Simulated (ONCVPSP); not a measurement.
# Building the ONCV potential for Nd (Z = 60) (LDA (Perdew-Wang 92), scalar-relativistic).

Input for ONCVPSP 4.0.1:

```
# ATOM AND REFERENCE CONFIGURATION
# atsym  z   nc   nv     iexc    psfile
  Nd 60.00    9    4  -001012      upf
#
#   n    l    f
    1    0    2.00
    2    0    2.00
    2    1    6.00
    3    0    2.00
    3    1    6.00
    3    2   10.00
    4    0    2.00
    4    1    6.00
    4    2   10.00
    4    3    4.00
    5    0    2.00
    5    1    6.00
    6    0    1.50
#
# PSEUDOPOTENTIAL AND OPTIMIZATION
# lmax
    3
#
#   l,   rc,      ep,       ncon, nbas, qcut
    0    2.70    0.00    4    8    5.20
    1    2.25    0.00    4    8    7.60
    2    2.95    0.12    3    6    3.70
    3    1.25    0.00    3    7   11.60
#
# LOCAL POTENTIAL
# lloc, lpopt,  rc(5),   dvloc0
    4    1    0.85   -1.00
#
# VANDERBILT-KLEINMAN-BYLANDER PROJECTORs
# l, nproj, debl
    0    2    1.00
    1    2    0.90
    2    2    2.10
    3    3    2.00
#
# MODEL CORE CHARGE
# icmod, fcfact, rcfact
    3    3.75    1.40
#
# LOG DERIVATIVE ANALYSIS
# epsh1, epsh2, depsh
   -3.00    5.00    0.02
#
# OUTPUT GRID
# rlmax, drl
    6.00    0.01
#
# TEST CONFIGURATIONS
# ncnf
    4
# nvcnf
#   n    l    f
    4
    4    3    4.00
    5    0    2.00
    5    1    6.00
    6    0    2.00
#
    4
    4    3    4.00
    5    0    2.00
    5    1    6.00
    6    0    1.00
#
    4
    4    3    4.00
    5    0    2.00
    5    1    6.00
    6    0    0.00
#
    4
    4    3    4.00
    5    0    2.00
    5    1    5.00
    6    0    2.00
#
```

Command:

```bash
oncvpsp.x < Nd.dat > Nd.out
```

Resulting log (shortened: citation, most of the input echo, consistency checks and plot data are left out):

```
ONCVPSP  (Optimized Norm-Conservinng Vanderbilt PSeudopotential)
scalar-relativistic version 4.0.1

#   n    l    f        energy (Ha)
    1    0    2.00    -1.5935716E+03
    2    0    2.00    -2.5787576E+02
    2    1    6.00    -2.3064460E+02
    3    0    2.00    -5.6008692E+01
    3    1    6.00    -4.7420404E+01
    3    2   10.00    -3.5476760E+01
    4    0    2.00    -1.1204473E+01
    4    1    6.00    -8.3896454E+00
    4    2   10.00    -4.3880480E+00
    4    3    4.00    -1.7591946E-01
    5    0    2.00    -1.5970761E+00
    5    1    6.00    -9.2016715E-01
    6    0    1.50    -2.1935509E-01

Reference configufation results
  iterations    30
  all-electron total energy (Ha)   -9.61700987D+03

Begin loop to  construct optimized pseudo wave functions
and semi-local pseudopoentials for all angular momenta

Calculating optimized projector #   1

 for l=   0

    Fraction of norm inside rc  0.981708
    Optimizing pswf for qcut=   5.20 a_B^-1,  ecut=  13.52 Ha
    Residual kinetic energy error=  4.84D-08 Ha

    Energy error per electron        Cutoff
         Ha          eV             Ha
         0.01000     0.27211        3.00
         0.00100     0.02721        7.26
         0.00010     0.00272        9.28
         0.00001     0.00027       10.74

Calculating optimized projector #   2

 for l=   0

    Fraction of norm inside rc  0.125189
    Optimizing pswf for qcut=   5.20 a_B^-1,  ecut=  13.52 Ha
    Residual kinetic energy error=  2.32D-07 Ha

    Energy error per electron        Cutoff
         Ha          eV             Ha
         0.01000     0.27211        2.19
         0.00100     0.02721        7.02
         0.00010     0.00272        9.46
         0.00001     0.00027       11.13

WARNING wellstate: negative energy specified for n= 6 l=  1
WARNING scattering state with energy  0.25000000
WARNING will be used for the first projector

   Wellstate for l =  1  n =  6
     eigenvalue =   0.2500
     asymptotic potential =   0.7500
     half-point radius =  3.8023

Calculating optimized projector #   1

 for l=   1

    Fraction of norm inside rc  0.821837
    Optimizing pswf for qcut=   7.60 a_B^-1,  ecut=  28.85 Ha
    Residual kinetic energy error=  9.63D-09 Ha

    Energy error per electron        Cutoff
         Ha          eV             Ha
         0.01000     0.27211        9.49
         0.00100     0.02721       14.51
         0.00010     0.00272       18.19
         0.00001     0.00027       21.18

Calculating optimized projector #   2

 for l=   1

    Fraction of norm inside rc  0.139480
    Optimizing pswf for qcut=   7.60 a_B^-1,  ecut=  28.85 Ha
    Residual kinetic energy error=  5.90D-09 Ha

    Energy error per electron        Cutoff
         Ha          eV             Ha
         0.01000     0.27211        8.38
         0.00100     0.02721       14.44
         0.00010     0.00272       18.40
         0.00001     0.00027       21.60

WARNING wellstate: moderately localized bound state found for n= 5 l=  2
WARNING scattering state with energy  0.05000000
WARNING will be used for the first projector

   Wellstate for l =  2  n =  6
     eigenvalue =   0.0500
     asymptotic potential =   0.5500
     half-point radius = 12.0524

   Wellstate for l =  2  n =  8
     eigenvalue =   2.1500
     asymptotic potential =   2.6500
     half-point radius =  5.4093

Calculating optimized projector #   1

 for l=   2

    Fraction of norm inside rc  0.142819
    Optimizing pswf for qcut=   3.70 a_B^-1,  ecut=   6.86 Ha
    Residual kinetic energy error=  3.73D-05 Ha

    Energy error per electron        Cutoff
         Ha          eV             Ha
         0.01000     0.27211        3.52
         0.00100     0.02721        5.06
         0.00010     0.00272        6.49
         0.00001     0.00027       12.77

Calculating optimized projector #   2

 for l=   2

    Fraction of norm inside rc  0.196014
    Optimizing pswf for qcut=   3.70 a_B^-1,  ecut=   6.86 Ha
    Residual kinetic energy error=  3.43D-03 Ha

    Energy error per electron        Cutoff
         Ha          eV             Ha
         0.01000     0.27211        6.00
         0.00100     0.02721        9.81
         0.00010     0.00272       19.76
         0.00001     0.00027       28.53

   Wellstate for l =  3  n =  6
     eigenvalue =   1.8241
     asymptotic potential =   2.3241
     half-point radius =  3.8246

   Wellstate for l =  3  n =  6
     eigenvalue =   3.8241
     asymptotic potential =   4.3241
     half-point radius =  2.5782

Calculating optimized projector #   1

 for l=   3

    Fraction of norm inside rc  0.697144
    Optimizing pswf for qcut=  11.62 a_B^-1,  ecut=  67.47 Ha
    Residual kinetic energy error=  2.61D-04 Ha

    Energy error per electron        Cutoff
         Ha          eV             Ha
         0.01000     0.27211       55.35
         0.00100     0.02721       62.82
         0.00010     0.00272      129.63

Calculating optimized projector #   2

 for l=   3

    Fraction of norm inside rc  0.057687
    Optimizing pswf for qcut=  11.62 a_B^-1,  ecut=  67.47 Ha
    Residual kinetic energy error=  2.57D-04 Ha

    Energy error per electron        Cutoff
         Ha          eV             Ha
         0.01000     0.27211       53.10
         0.00100     0.02721       62.53
         0.00010     0.00272       84.41
         0.00001     0.00027      172.00

Calculating optimized projector #   3

 for l=   3

    Fraction of norm inside rc  0.094629
    Optimizing pswf for qcut=  11.62 a_B^-1,  ecut=  67.47 Ha
    Residual kinetic energy error=  1.62D-03 Ha

    Energy error per electron        Cutoff
         Ha          eV             Ha
         0.01000     0.27211       60.13
         0.00100     0.02721       69.56
         0.00010     0.00272      123.98
         0.00001     0.00027      240.17

Construct Vanderbilt / Kleinmman-Bylander projectors

B matrix Hermiticity error, ll=   0
   1   2    1.0148E-04

  Orthonormal projector coefficients  1.4606E+01  8.6313E-01

B matrix Hermiticity error, ll=   1
   1   2    1.1835E-04

  Orthonormal projector coefficients  1.1450E+01  8.5153E-01

B matrix Hermiticity error, ll=   2
   1   2   -5.0463E-05

  Orthonormal projector coefficients -4.0853E+00  3.8031E+00

B matrix Hermiticity error, ll=   3
   1   2   -2.9568E-04
   1   3   -6.2806E-04
   2   3   -1.4444E-04

  Orthonormal projector coefficients -3.1264E+01 -1.0180E+01 -3.9166E+00

Model core correction analysis
  based on d2Exc/dn_idn_j

d2excae - all-electron derivatives

   -1.661879D-02   -1.293031D-02   -1.046513D-02   -2.263847D-03
   -1.293006D-02   -2.298797D-02   -2.043583D-02   -2.126964D-03
   -1.046490D-02   -2.043581D-02   -2.067114D-02   -3.851589D-03
   -2.262941D-03   -2.126797D-03   -3.850624D-03   -2.793751D-02

d2excps - pseudofunction derivatives with no core correction

   -4.808465D-02   -2.838928D-02   -1.626978D-02   -3.661962D-03
   -2.839076D-02   -2.737387D-02   -2.190655D-02   -2.642854D-03
   -1.627014D-02   -2.190647D-02   -2.327180D-02   -3.966059D-03
   -3.661284D-03   -2.642768D-03   -3.965100D-03   -2.799193D-02

rms 2nd derivative error    9.906769E-03

rmatch, rhocmatch    1.0677    6.0207

Teter function model core charge with specified parameters

d2excps - pseudofunction derivatives with core correction

   -3.178375D-02   -1.995676D-02   -1.279778D-02   -2.901157D-03
   -1.995694D-02   -2.075945D-02   -1.859892D-02   -2.108120D-03
   -1.279768D-02   -1.859874D-02   -2.077820D-02   -3.755281D-03
   -2.900286D-03   -2.107937D-03   -3.754312D-03   -2.794244D-02

rms 2nd derivative error    4.691520E-03

Pseudoatom total energy  -57.434375

Diagnostic tests using Vanderbilt-Kleinman-Bylander pseudopotentials
  1 or more projectors used as specified by nproj input data

   l    rcore       rmatch      e in        delta e   norm test  slope test

   0   2.7147750   2.7972015  -1.5970761   0.0000006   1.0001217   1.0001119
   0   2.7147750   2.7972015  -0.2193551   0.0000005   1.0000155   1.0000123

   1   2.2552591   2.3237336  -0.9201671  -0.0000055   1.0000352   1.0000374
   1   2.2552591   2.3237336   0.2500000   0.0000099   1.0001458   1.0001458

   2   2.9519267   3.0415536   0.0500000  -0.0000131   1.0000285   1.0000285
   2   2.9519267   3.0415536   2.1500000  -0.0000348   1.0001299   1.0001299

   3   1.2548573   1.2929574  -0.1759195  -0.0002097   1.0000871   0.9996738
   3   1.2548573   1.2929574   1.8240805  -0.0000083   1.0005415   1.0005415
   3   1.2548573   1.2929574   3.8240805  -0.0002640   1.0005655   1.0005655

 Testing for bound ghosts
   n   l    E NL Schr. Eq   E Basis Diag.   E Cutoff

       0                       -8.118632     36.01  WARNING - GHOST(-)
   1   0       -1.597076       -1.597028     36.01
   2   0       -0.219355       -0.212314     36.01

   2   1       -0.920173       -0.920154     59.64

       2                       -2.210026     21.70  WARNING - GHOST(-)
   3   2       -0.171604       -0.170391     21.70

   4   3       -0.176129       -0.167085    246.71

 Testing for highly-localized positive-energy ghosts
       l    <radius>/rc     E Basis Diag.   E Cutoff

       1        0.196880       -0.533406     59.64  WARNING - GHOST(+)

Test configuration 0

   n   l     f        eae           eps        diff
   1   0  2.0000-1593.57155885
   2   0  2.0000 -257.87575512
   2   1  6.0000 -230.64459548
   3   0  2.0000  -56.00869235
   3   1  6.0000  -47.42040380
   3   2 10.0000  -35.47676037
   4   0  2.0000  -11.20447313
   4   1  6.0000   -8.38964536
   4   2 10.0000   -4.38804795
   4   3  4.0000   -0.17591946   -0.17612919   -2.10D-04
   5   0  2.0000   -1.59707615   -1.59707554    6.11D-07
   5   1  6.0000   -0.92016715   -0.92017268   -5.53D-06
   6   0  1.5000   -0.21935509   -0.21935460    4.93D-07

    Total energies and differences
      AE_ref= -9.61700987D+03  AE_tst= -9.61700987D+03  dif=  0.00D+00
      PS_ref= -5.74343755D+01  PS_tst= -5.74343755D+01  dif=  4.97D-14
      PSP excitation error= -4.97D-14

Test configuration 1

   n   l     f        eae           eps        diff
   1   0  2.0000-1593.46655049
   2   0  2.0000 -257.77120625
   2   1  6.0000 -230.53998052
   3   0  2.0000  -55.90478670
   3   1  6.0000  -47.31648363
   3   2 10.0000  -35.37277840
   4   0  2.0000  -11.10029460
   4   1  6.0000   -8.28537040
   4   2 10.0000   -4.28360576
   4   3  4.0000   -0.07129623   -0.07124046    5.58D-05
   5   0  2.0000   -1.49119386   -1.49139929   -2.05D-04
   5   1  6.0000   -0.81452532   -0.81460116   -7.58D-05
   6   0  2.0000   -0.13357346   -0.13359099   -1.75D-05

    Total energies and differences
      AE_ref= -9.61700987D+03  AE_tst= -9.61709807D+03  dif= -8.82D-02
      PS_ref= -5.74343755D+01  PS_tst= -5.75223455D+01  dif= -8.80D-02
      PSP excitation error= -2.21D-04

Test configuration 2

   n   l     f        eae           eps        diff
   1   0  2.0000-1593.68742545
   2   0  2.0000 -257.99098976
   2   1  6.0000 -230.75990595
   3   0  2.0000  -56.12314027
   3   1  6.0000  -47.53486812
   3   2 10.0000  -35.59129905
   4   0  2.0000  -11.31919560
   4   1  6.0000   -8.50447306
   4   2 10.0000   -4.50305382
   4   3  4.0000   -0.29093320   -0.29153827   -6.05D-04
   5   0  2.0000   -1.71341450   -1.71324210    1.72D-04
   5   1  6.0000   -1.03594565   -1.03587113    7.45D-05
   6   0  1.0000   -0.31052310   -0.31050084    2.23D-05

    Total energies and differences
      AE_ref= -9.61700987D+03  AE_tst= -9.61687757D+03  dif=  1.32D-01
      PS_ref= -5.74343755D+01  PS_tst= -5.73020896D+01  dif=  1.32D-01
      PSP excitation error=  1.64D-05

Test configuration 3

   n   l     f        eae           eps        diff
   1   0  2.0000-1593.94549930
   2   0  2.0000 -258.24734430
   2   1  6.0000 -231.01645148
   3   0  2.0000  -56.37742342
   3   1  6.0000  -47.78919238
   3   2 10.0000  -35.84581999
   4   0  2.0000  -11.57409428
   4   1  6.0000   -8.75962593
   4   2 10.0000   -4.75862864
   4   3  4.0000   -0.54603776   -0.54793029   -1.89D-03
   5   0  2.0000   -1.97161252   -1.97118095    4.32D-04
   5   1  6.0000   -1.29185186   -1.29159334    2.59D-04

    Total energies and differences
      AE_ref= -9.61700987D+03  AE_tst= -9.61647388D+03  dif=  5.36D-01
      PS_ref= -5.74343755D+01  PS_tst= -5.68983414D+01  dif=  5.36D-01
      PSP excitation error= -4.12D-05

Test configuration 4

   n   l     f        eae           eps        diff
   1   0  2.0000-1593.87705418
   2   0  2.0000 -258.17144956
   2   1  6.0000 -230.94173406
   3   0  2.0000  -56.29406364
   3   1  6.0000  -47.70604372
   3   2 10.0000  -35.76319943
   4   0  2.0000  -11.49101923
   4   1  6.0000   -8.67706099
   4   2 10.0000   -4.67650428
   4   3  4.0000   -0.45521446   -0.45474443    4.70D-04
   5   0  2.0000   -1.87108981   -1.87119790   -1.08D-04
   5   1  5.0000   -1.17832733   -1.17926919   -9.42D-04
   6   0  2.0000   -0.36087912   -0.36073300    1.46D-04

    Total energies and differences
      AE_ref= -9.61700987D+03  AE_tst= -9.61610716D+03  dif=  9.03D-01
      PS_ref= -5.74343755D+01  PS_tst= -5.65304538D+01  dif=  9.04D-01
      PSP excitation error= -1.21D-03
```

Note: ghosts flagged at negative energy: s at -220.9 eV, d at -60.1 eV, p at -14.5 eV; no localised positive-energy state flagged. A true bound ghost makes a file unfit for plane-wave use.

The run took about 4.8 s on one core of a shared server CPU.
